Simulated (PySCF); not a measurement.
Cl3Fe (SMILES [Cl][Fe]([Cl])[Cl]), sextet, geometry from GFN2-xTB (such geometries of metal compounds can be far from the true shape).

Here is a job for PySCF.
```python
from pyscf import gto, scf, dft

mol = gto.M(
    atom='''
Fe   -0.090619   -0.360170   -0.204027
Cl    1.972420   -0.043488   -0.350614
Cl   -0.676963   -0.590220    1.791263
Cl   -1.156863    1.184556   -1.128609
''',
    basis='sto-3g',
    charge=0,
    spin=5,
    verbose=4,
)

mf = dft.UKS(mol)
mf.xc = 'pbe'
mf.kernel()
```

Question: Estimate the <S^2> that PBE/STO-3G run with PySCF returns for this input.

Answer: 8.761

Question: What is the computed total energy (PBE/STO-3G)?

Answer: -2614.9157 Eh

Question: What number of basis functions does PBE/STO-3G give?

Answer: 45

Question: What is the computed nuclear repulsion energy (PBE/STO-3G)?

Answer: 468.3264 Eh

Question: Estimate the HOMO energy that PBE/STO-3G returns for this input.

Answer: -5.17 eV

These values belong to the state on which the SCF converged, which isn't shown to be the lowest.
